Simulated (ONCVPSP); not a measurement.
**What one change does to a pseudopotential (No, ONCV)**

- Element: No
- Generator: ONCVPSP 4.0.1
- Type: optimised norm-conserving Vanderbilt (ONCV)
- Functional: LDA (Perdew-Wang 92)
- Relativity: scalar-relativistic
- Frozen core: [Xe] 4f14 5d10
- Valence charge: 24
- Reference configuration: 5f14 6s2 6p6 7s2
- Partial waves: 6s+7s: rc 2.15 bohr, ncon 5, nbas 8, qcut 4.2 1/bohr, 2 projectors; 6p: rc 2.15 bohr, ncon 4, nbas 7, qcut 5.2 1/bohr, 2 projectors, debl 0.6 Ha; d scattering state at 0.08 Ha: rc 2.20 bohr, ncon 4, nbas 8, qcut 4.3 1/bohr, 2 projectors, debl 3.7 Ha; 5f: rc 1.15 bohr, ncon 4, nbas 8, qcut 13.1 1/bohr, 2 projectors, debl 3.2 Ha
- Local potential: polynomial inside 0.80 bohr (lpopt 3, dvloc0 2 Ha)
- Core correction: none

In the p channel the program set the typed energies aside and used -0.950, 0.250 Ha. In the d channel the program set the typed energies aside and used 0.050, 3.750 Ha.

All-electron outer shells of the reference configuration (LDA (PZ), scalar-relativistic, ld1.x):

| shell | level (eV) | outermost node (bohr) | outermost maximum (bohr) |
| --- | --- | --- | --- |
| 6s | -64.32 | 0.64 | 1.09 |
| 6p | -25.85 | 0.73 | 1.35 |
| 5f | -5.94 | 0.36 | 0.79 |
| 7s | -4.35 | 1.45 | 3.08 |

Change: s: qcut 2.7; p: qcut 3.3; d: qcut 2.8; f: qcut 8.4.

Cutoffs: the cutoffs (Ha) at which the residual kinetic energy of the hardest occupied pseudo-wave falls to 1 and 0.1 mHa per electron; they do not see the model core or the augmentation charge, which bear on the density cutoff. Errors are all-electron minus pseudo energies relative to the spin-unpolarised reference configuration.

Question: What does the change do?

Answer: The potential gets harder (75 Ha and 84 Ha → 209 Ha and 275 Ha); the bound ghosts move from p, s to f, p, s; the number of tests with a reliable result goes from 4 to 0; the range in which the d phases agree widens (upper end 2.1 → 3.5).

```tsv
quantity	base	changed
cutoff, loose	75 Ha	209 Ha
cutoff, tight	84 Ha	275 Ha
loose cutoff by channel	s 21 Ha, p 7.0 Ha, f 75 Ha	s 27 Ha, p 8.9 Ha, f 209 Ha
bound ghosts	s, p	s, p, f
GHOST(+) flags under 300 eV	d at 59.8 eV	d at 96.0 eV
tests with a reliable result	4 of 4	0 of 4
s: phases at 2.18 bohr within 0.05 rad from the reference energy up to (Ha; the scan ends near 5)	4.4	4.3
p: phases at 2.18 bohr within 0.05 rad from the reference energy up to (Ha; the scan ends near 5)	to the end of the scan	to the end of the scan
d: phases at 2.23 bohr within 0.05 rad from the reference energy up to (Ha; the scan ends near 5)	2.1	3.5
f: phases at 1.17 bohr within 0.05 rad from the reference energy up to (Ha; the scan ends near 5)	to the end of the scan	to the end of the scan
```

 A true bound ghost makes a file unfit for plane-wave use even where its test errors are small: the radial tests pick states by their node count and pass the ghost by.

Of two timed runs behind this, the shorter needed 3.8 s of wall time and the longer 4.9 s, on one thread (processor not recorded).
